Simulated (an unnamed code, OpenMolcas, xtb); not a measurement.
Ligand exchange: CHF3 + KOH → CH2F2O + KF

Species: CHF3 (trifluoromethane) `FC(F)F`, singlet; KOH `[OH][K]`, singlet; CH2F2O `OC(F)F`, singlet; KF, singlet. The partners trade F for OH: C–F and K–OH bonds give way to C–OH and K–F.

Shapes, held fixed at every level: PBE0-D4/def2-TZVP. Flexible molecules stand in one conformer, not always the lowest. Programs: unnamed code, OpenMolcas 26.06, xtb 6.7.1. The zero-point and thermal change to 298 K, harmonic and unscaled (PBE0-D4/def2-TZVP), is +3.0 kJ/mol.

```
                             level                    kind  ΔH(298 K) (kJ/mol)  less CCSD(T)/def2-TZVPP
                          GFN1-xTB          semi-empirical              -101.8                    -25.7
                       HF/def2-SVP            Hartree–Fock               -87.1                    -11.0
                     HF/def2-TZVPP            Hartree–Fock               -81.6                     -5.5
B3LYP/6-31G* (spherical functions)           global hybrid               -67.1                     +9.0
               BHLYP-D4/def2-TZVPP           global hybrid               -83.8                     -7.7
                wB97M-V/def2-TZVPP  range-separated hybrid               -80.0                     -3.9
                 B2PLYP/def2-TZVPP           double hybrid               -79.5                     -3.4
                   CCSD/def2-TZVPP   coupled cluster or CI               -76.8                     -0.7
                CCSD(T)/def2-TZVPP   coupled cluster or CI               -76.1                      0.0
```

The highest level, CCSD(T)/def2-TZVPP, gives ΔH(298 K) = -76.1 kJ/mol; the levels span -101.8 to -67.1. The column of differences is taken from that level and isn't an error. No measured value is set beside it here. Correlated rows may include outer-core shells of K, which these sets cover unevenly.

Run times: PBE0-D4/def2-TZVP vibrational analysis in the unnamed code (4 runs, 2 to 6 atoms), 3.5 to 39 s each on 2 to 4 threads. Each time covers all that its run computed. Some hosts were shared with other jobs. The unnamed code was a development build.
